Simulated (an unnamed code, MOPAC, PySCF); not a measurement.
Pair of molecules: HF (SMILES F) (first 2 atoms) with CH6Si (SMILES C[SiH3]); geometry from B3LYP-D3(BJ)/def2-TZVP, rigid monomers moved along the line of their centres of mass till H2···H8 is 1.54 Å.
(charge 0, multiplicity 1):
```xyz
10

F      0.46225     0.63421    -0.36073
H      0.76977     0.16003     0.38074
C     -1.16859     0.56004     2.49571
Si     0.32916    -0.49783     2.85905
H     -0.87200     1.56923     2.20641
H     -1.80897     0.63063     3.37675
H     -1.75552     0.13718     1.67910
H      1.20302    -0.59083     1.64887
H     -0.04542    -1.88550     3.21330
H      1.16515     0.07706     3.93703
```

Monomers are frozen at their geometry in the pair; levels with a basis set take the counterpoise correction. Rows marked so take none.

Frozen-core correlation. CBS(a, b) extrapolates the correlation energy as X⁻³ and adds the Hartree–Fock energy of set b. Rows in 6-311+G**, 6-31G* carry no dispersion term and start afresh at each structure (6-31G* with six Cartesian d functions). MP2/6-31G* freezes PySCF's default core. The state reached by PM6 isn't checked.

Programs: unnamed code (Gaussian orbitals); MOPAC for PM6 (differences of heats of formation); PySCF for 6-311+G** rows, 6-31G* rows, the dispersion terms.

```json
[
 {"level": "PM6", "interaction energy (kJ/mol)": "-2.6"},
 {"level": "BP86/6-31G* (no counterpoise)", "interaction energy (kJ/mol)": "-8.1"},
 {"level": "B3LYP/6-311+G** (no counterpoise)", "interaction energy (kJ/mol)": "-6.9"},
 {"level": "B3LYP-D4/def2-TZVPPD", "interaction energy (kJ/mol)": "-10.4"},
 {"level": "M06-2X/6-31G* (no counterpoise)", "interaction energy (kJ/mol)": "-10.3"},
 {"level": "MP2/6-31G*", "interaction energy (kJ/mol)": "?"},
 {"level": "MP2/CBS(aug-cc-pV(D+d)Z, aug-cc-pV(T+d)Z)", "interaction energy (kJ/mol)": "-8.0"},
 {"level": "CCSD(T)/aug-cc-pV(D+d)Z", "interaction energy (kJ/mol)": "?"},
 {"level": "MP2/CBS(aug-cc-pV(D+d)Z, aug-cc-pV(T+d)Z) + ΔCCSD(T)/aug-cc-pV(D+d)Z", "interaction energy (kJ/mol)": "-8.0"}
]
```

**Question.** Some entries are withheld; supply them.

**Answer.** 
- MP2/6-31G*, interaction energy (kJ/mol): 6.0
- CCSD(T)/aug-cc-pV(D+d)Z, interaction energy (kJ/mol): -5.3

The unnamed code is a program for electronic structure.
